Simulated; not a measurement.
Input for the program:
Input:
```yaml
crystal:
  periodic: [false, false, false]
  atoms:
    - {symbol: C, position_ang: [-2.08539302, -0.43002418, 0.05735758]}
    - {symbol: Si, position_ang: [-0.22565362, -0.04653152, 0.00620648]}
    - {symbol: Cl, position_ang: [0.68040569, -1.19502435, -1.39062803]}
    - {symbol: Cl, position_ang: [0.06775652, 1.90072752, -0.45554951]}
    - {symbol: Cl, position_ang: [0.60976201, -0.42568869, 1.80882858]}
    - {symbol: H, position_ang: [-2.26630565, -1.46926637, 0.31744164]}
    - {symbol: H, position_ang: [-2.59468576, 0.18660249, 0.79274175]}
    - {symbol: H, position_ang: [-2.55221147, -0.24599592, -0.90628735]}
basis:
  gaussian:
    orbitals: def2-SVP
magnetization: {spin_polarized: false}
correlation: {method: ccsd_t, diis_vectors: 4}
```

Question: What is the computed number of basis functions (CCSD(T)/def2-SVP)?

Answer: 101

Question: What total energy does CCSD(T)/def2-SVP give?

Answer: -1707.3684 Eh

Question: Predict the coupled-cluster correlation energy (without the perturbative part) from CCSD(T)/def2-SVP.

Answer: -0.6857 Eh

Question: Predict the MP2 correlation energy from CCSD(T)/def2-SVP.

Answer: -0.6318 Eh

Question: Predict the T1 diagnostic from CCSD(T)/def2-SVP.

Answer: 0.008
